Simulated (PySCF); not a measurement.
The aim was a calculation of Cl$_{2}$Sn, charge -1, doublet, at a GFN2-xTB geometry (such geometries of metal compounds can be far from the true shape) (a state made from the parent by changing its charge; the spin is typed, not shown lowest) (all electrons, no relativity) (in this run its highest filled SCF level lies above zero, so its values depend strongly on the basis, on diffuse functions most of all) with BLYP/STO-3G run with PySCF.

The PySCF input:
```python
from pyscf import gto, scf, dft

mol = gto.Mole()
mol.atom = '''
    Sn    0.01076359   -0.01024665    0.63912643
    Cl    1.23230621    1.55893049   -0.93616015
    Cl   -1.26396382   -1.52879329   -0.94362347
'''
mol.basis = 'sto-3g'
mol.charge = -1
mol.spin = 3
mol.verbose = 5
mol.build()

mf = dft.UKS(mol)
mf.xc = 'blyp'
mf.kernel()
```

What the program printed (banner, timings and long lists left out):

```
 -8.59280377e+00 -8.59118315e+00 -6.44529589e+00 -6.44355802e+00
 -6.43724498e+00 -6.43667626e+00 -6.43568139e+00 -6.43509592e+00
 -3.51808502e+00 -2.44905674e+00 -2.43974749e+00 -2.43793698e+00
 -3.64461998e-01 -3.60579284e-01 -1.04918323e-01 -1.03070568e-01
 -1.01022584e-01 -9.54842429e-02 -9.33930029e-02 -2.12592175e-02
  3.67364374e-02  7.00975947e-02  7.04686481e-02  7.88346282e-02
  7.90884797e-02  1.36611308e-01  2.79720989e-01  3.63298985e-01
  3.81197625e-01]
multiplicity <S^2> = 3.7512769  2S+1 = 4.0006384
nelec by numeric integration = [43.99999751 40.99999778]
E1 = -10319.321663633278  E2 = 3050.9257264649427  Ecoul = 3269.2061970329023  Exc = -218.28047056795958
cycle= 49 E= -6875.2771446447  delta_E= -0.00456  |g|= 0.0351  |ddm|= 2.44

  alpha mo_energy =
[-1.01645943e+03 -1.47673977e+02 -1.40555003e+02 -1.40554719e+02
 -1.40554461e+02 -9.92816525e+01 -9.92724892e+01 -2.66847314e+01
 -2.40911648e+01 -2.40900542e+01 -2.40886574e+01 -1.63032749e+01
 -1.63031869e+01 -1.63020971e+01 -1.63013731e+01 -1.63012569e+01
 -8.59732244e+00 -8.58904204e+00 -6.45200920e+00 -6.44374295e+00
 -6.44125382e+00 -6.44080047e+00 -6.43303907e+00 -6.43250401e+00
 -3.52208051e+00 -2.45093545e+00 -2.44500251e+00 -2.44391375e+00
 -3.75325393e-01 -3.68812965e-01 -1.09195956e-01 -1.05247635e-01
 -1.03984557e-01 -1.01881733e-01 -9.89909383e-02 -5.62770438e-02
  1.61206547e-02  5.47707948e-02  5.98618734e-02  7.32988915e-02
  7.44150358e-02  8.57953610e-02  2.05848049e-01  3.19992725e-01
  3.22644467e-01]
  beta  mo_energy =
[-1.01645796e+03 -1.47672914e+02 -1.40553905e+02 -1.40553323e+02
 -1.40553141e+02 -9.92802475e+01 -9.92707673e+01 -2.66831925e+01
 -2.40897273e+01 -2.40880109e+01 -2.40872295e+01 -1.63016804e+01
 -1.63014746e+01 -1.63008148e+01 -1.62997370e+01 -1.62996705e+01
 -8.59565954e+00 -8.58700796e+00 -6.44838950e+00 -6.44000992e+00
 -6.43949757e+00 -6.43913749e+00 -6.43158914e+00 -6.43097300e+00
 -3.51724266e+00 -2.44640983e+00 -2.43913535e+00 -2.43864419e+00
 -3.65441962e-01 -3.57404152e-01 -1.04410584e-01 -1.00681049e-01
 -9.87459079e-02 -9.59801663e-02 -9.37868494e-02 -1.98054516e-02
  3.70565094e-02  7.01846851e-02  7.04178912e-02  8.07150271e-02
  8.11656177e-02  1.34856540e-01  2.80376435e-01  3.68330647e-01
  3.78215870e-01]
multiplicity <S^2> = 3.7513509  2S+1 = 4.0006754
nelec by numeric integration = [43.99999751 40.99999778]
E1 = -10319.291800628353  E2 = 3050.8952457949085  Ecoul = 3269.1730178745474  Exc = -218.27777207963908
cycle= 50 E= -6875.27776230981  delta_E= -0.000618  |g|= 0.0347  |ddm|= 0.324
SCF not converged.
SCF energy = -6875.27776230981 after 50 cycles  <S^2> = 3.7513509  2S+1 = 4.0006754
```

Task: What went wrong, and how is it mended?

Result: The spin was typed as 3, another state of the same parity. The run doesn't converge: `SCF not converged.`. Mend: spin=1.
```diff
 mol.charge = -1
-mol.spin = 3
+mol.spin = 1
 mol.build()
```
The mended run converges to -6875.47604 Eh.
